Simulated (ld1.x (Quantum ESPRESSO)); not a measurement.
## PBE ultrasoft dataset for calcium, scalar-relativistic all-electron reference.

ld1.x (Quantum ESPRESSO) 7.5 was run on this input:

```
&input
   title='Ca', zed=20., rel=1, dft='PBE', iswitch=3,
   config='[Ar] 3d0 4s2 4p0',
   nld=3, rlderiv=2.70, eminld=-5.0, emaxld=5.0, deld=0.02
 /
 &inputp
   pseudotype=3, tm=.true., lloc=-2, rcloc=2.40,
   nlcc=.true., new_core_ps=.true.,
   which_augfun='PSQ', rmatch_augfun=1.70,
   file_pseudopw='Ca.UPF', file_wfcaegen='ae.wfc', file_wfcncgen='nc.wfc', file_beta='beta', file_chi='chi', file_wfcusgen='us.wfc'
 /
6
3S  1  0   2.00   0.00  1.55  1.80  0.0
4S  2  0   2.00   0.00  1.55  1.80  0.0
3P  2  1   6.00   0.00  2.35  2.50  0.0
4P  3  1   0.00   0.00  2.35  2.50  0.0
3D  3  2   0.00   0.00  1.50  1.80  0.0
3D  3  2   0.00   1.75  1.50  1.80  0.0
 &test
   configts(1)='3s2 3p6 3d0 4s2 4p0'
 /
```

Command:

```bash
ld1.x < Ca.in > Ca.out
```

The program printed (shortened: banner, matrices, multipoles, cross overlaps and the repeated all-electron block are left out):

```
Program LD1 v.7.5
     --------------------------- All-electron run ----------------------------

     Ca
     scalar relativistic calculation

     atomic number is 20.00
     dft =PBE   lsd =0 sic =0 latt =0  beta=0.20 tr2=1.0E-14
     Exchange-correlation= PBE
                           (   1   4   3   4   0   0   0)
     mesh =1169 r(mesh) =  99.90979 a.u. xmin = -7.00 dx = 0.01250
     1 Ry =  13.60569312 eV, c = 137.03599908

     n l     nl                  e(Ry)          e(Ha)          e(eV)
     1 0     1S 1( 2.00)      -290.2763      -145.1381     -3949.4098
     2 0     2S 1( 2.00)       -30.4557       -15.2279      -414.3711
     2 1     2P 1( 6.00)       -24.6029       -12.3014      -334.7390
     3 0     3S 1( 2.00)        -3.4612        -1.7306       -47.0917
     3 1     3P 1( 6.00)        -2.0586        -1.0293       -28.0081
     3 2     3D 1( 0.00)        -0.1431        -0.0715        -1.9466
     4 0     4S 1( 2.00)        -0.2768        -0.1384        -3.7662
     4 1     4P 1( 0.00)        -0.1031        -0.0515        -1.4026

     final scf error:  2.0E-15 reached in  24 iterations

     Etot =   -1360.652303 Ry,    -680.326152 Ha,  -18512.617685 eV

     Ekin =    1369.896479 Ry,     684.948239 Ha,   18638.391102 eV
     Encl =   -3231.492647 Ry,   -1615.746324 Ha,  -43966.697285 eV
     Eh   =     572.906199 Ry,     286.453100 Ha,    7794.785934 eV
     Exc  =     -71.962334 Ry,     -35.981167 Ha,    -979.097437 eV

     normalization and overlap integrals

     s(1S/1S) =  1.000000  <r> =   0.0768  <r2> =    0.0079  r(max) =   0.0500
     s(2S/2S) =  1.000000  <r> =   0.3643  <r2> =    0.1572  r(max) =   0.2987
     s(2P/2P) =  1.000000  <r> =   0.3278  <r2> =    0.1330  r(max) =   0.2477
     s(3S/3S) =  1.000000  <r> =   1.1560  <r2> =    1.5427  r(max) =   0.9918
     s(3P/3P) =  1.000000  <r> =   1.2711  <r2> =    1.9075  r(max) =   1.0427
     s(3D/3D) =  1.000000  <r> =   2.3741  <r2> =    7.9611  r(max) =   1.2735
     s(4S/4S) =  1.000000  <r> =   4.0202  <r2> =   18.5504  r(max) =   3.4187
     s(4P/4P) =  1.000000  <r> =   5.4077  <r2> =   34.0718  r(max) =   4.3897

     ------------------------ End of All-electron run ------------------------

     --------------------- Generating US pseudopotential ---------------------

      Generating local potential from pseudized AE potential:
      Matching radius rcloc =   2.4000
      Enforcing V''(0)=0 (lloc=-2)

      Local pseudo, rcloc= 2.409 Estimated cut-off energy=     5.35 Ry

      Computing core charge for nlcc:

       r > 0.61 : true rho core
      Core charge pseudized with two Bessel functions
      Integrated core pseudo-charge :   5.82
      Wfc-us  3S rcutus= 1.785  Estimated cut-off energy=    16.69 Ry
      Wfc-us  4S rcutus= 1.785  Estimated cut-off energy=    33.44 Ry
      Wfc-us  3P rcutus= 2.470  Estimated cut-off energy=    14.15 Ry
      Wfc-us  4P rcutus= 2.470  Estimated cut-off energy=    26.89 Ry
      Wfc-us  3D rcutus= 1.785  Estimated cut-off energy=    35.37 Ry
      Wfc-us  3D rcutus= 1.785  Estimated cut-off energy=    54.79 Ry

     Q pseudized with Bessel functions
     Expected ecutrho=     151.9007 due to l1=  2   l2=  2

     ------------------- End of pseudopotential generation -------------------

     Computing logarithmic derivative in   2.71295
     Computing logarithmic derivative in   2.71295
     Computing the partial wave expansion
     R is outside the sphere for l=    0 j= 0.00
     R is outside the sphere for l=    0 j= 0.00
     R is outside the sphere for l=    1 j= 0.00
     R is outside the sphere for l=    1 j= 0.00
     R is outside the sphere for l=    2 j= 0.00
     R is outside the sphere for l=    2 j= 0.00

     ---------------------- Testing the pseudopotential ----------------------

     Ca
     scalar relativistic calculation

     atomic number is 20.00   valence charge is 10.00
     dft =PBE   lsd =0 sic =0 latt =0  beta=0.20 tr2=1.0E-14
     mesh =1169 r(mesh) =  99.90979 xmin = -7.00 dx = 0.01250

     n l     nl             e AE (Ry)        e PS (Ry)    De AE-PS (Ry)
     1 0     3S   1( 2.00)       -3.46117       -3.46115       -0.00003
     2 1     3P   1( 6.00)       -2.05856       -2.05853       -0.00002
     3 2     3D   1( 0.00)       -0.14307       -0.14306       -0.00001
     2 0     4S   1( 2.00)       -0.27681       -0.27681       -0.00000
     3 1     4P   1( 0.00)       -0.10309       -0.10308       -0.00001

     eps = 3.2E-16  iter =  6

     Etot =   -1360.652303 Ry,    -680.326152 Ha,  -18512.617685 eV
     Etotps =   -93.463710 Ry,     -46.731855 Ha,   -1271.638563 eV

     Ekin =      13.838691 Ry,       6.919346 Ha,     188.284985 eV
     Encl =    -120.737501 Ry,     -60.368751 Ha,   -1642.717391 eV
     Ehrt =      57.132382 Ry,      28.566191 Ha,     777.325662 eV
     Ecxc =     -30.564119 Ry,     -15.282060 Ha,    -415.846026 eV
     (Ecc =     -19.030982 Ry,      -9.515491 Ha,    -258.929694 eV)
     Epseu=     -13.133164 Ry,      -6.566582 Ha,    -178.685793 eV

     ---------------------- End of pseudopotential test ----------------------
```

Generation and configuration tests took about 2 s on one core of a shared server CPU.
